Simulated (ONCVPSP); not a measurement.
**americium, ONCV: configuration errors across variants**

| Item | Value |
| --- | --- |
| Element | americium (Am) |
| Generator | ONCVPSP 4.0.1 |
| Type | optimised norm-conserving Vanderbilt (ONCV) |
| Functional | PBE |
| Relativity | scalar-relativistic |
| Frozen core | [Rn] 5f6 |
| Valence charge | 3 |
| Reference configuration | 6d1 7s2 |
| Partial waves | 7s: rc 3.05 bohr, ncon 4, nbas 8, qcut 1.9 1/bohr, 2 projectors, debl 0.7 Ha; p scattering state at 0.16 Ha: rc 3.55 bohr, ncon 4, nbas 7, qcut 2.5 1/bohr, 2 projectors, debl 2.2 Ha; 6d: rc 3.35 bohr, ncon 3, nbas 8, qcut 4.2 1/bohr, 1 projector |
| Local potential | polynomial inside 1.90 bohr (lpopt 2, dvloc0 3 Ha) |
| Core correction | Teter function, fcfact 5.25, rcfact 1.3 |

In the p channel the program set the typed energies aside and used 0.050, 2.250 Ha.

All-electron excitation energies from the reference (eV): (1) 6d1 7s1 7.033; (2) 6d1 7s0 19.676; (3) 6d1 7s1.5 2.855; (4) 6d1 7s1 7p1 3.456.

Errors AE − PS in meV (a dash: test not solved or not reliable):

```tsv
change	(1)	(2)	(3)	(4)	bound ghosts	GHOST(+) flags above zero
base	-31	-125	-7.0	-16	none	s, p
core correction Teter function, fcfact 1.5, rcfact 1.3	-8.5	+64	-3.2	-4.1	none	s, p
core correction Teter function, fcfact 2.8, rcfact 1.3	-16	-8.3	-4.4	-8.7	none	s, p
core correction Teter function, fcfact 3.9, rcfact 1.3	-22	-64	-5.5	-12	none	s, p
core correction Teter function, fcfact 4.7, rcfact 1.3	-27	-101	-6.4	-14	none	s, p
core correction Teter function, fcfact 5.4, rcfact 1.3	-32	-131	-7.2	-16	none	s, p
core correction Teter function, fcfact 6.1, rcfact 1.3	-36	-160	-8.0	-18	none	s, p
core correction Teter function, fcfact 6.8, rcfact 1.3	-41	-187	-8.8	-19	none	s, p
core correction Teter function, fcfact 7.7, rcfact 1.3	-46	-220	-9.9	-21	none	s, p
```

Question: Give the same row for: core correction Teter function, fcfact 2.2, rcfact 1.3.

Answer: -12, +24, -3.8, -6.7; bound ghosts: none; GHOST(+) flags above zero: s, p.

Cost: 10 timed runs behind this took 5.4 to 5.6 s of wall time each (median 5.5 s), on one thread (processor not recorded).
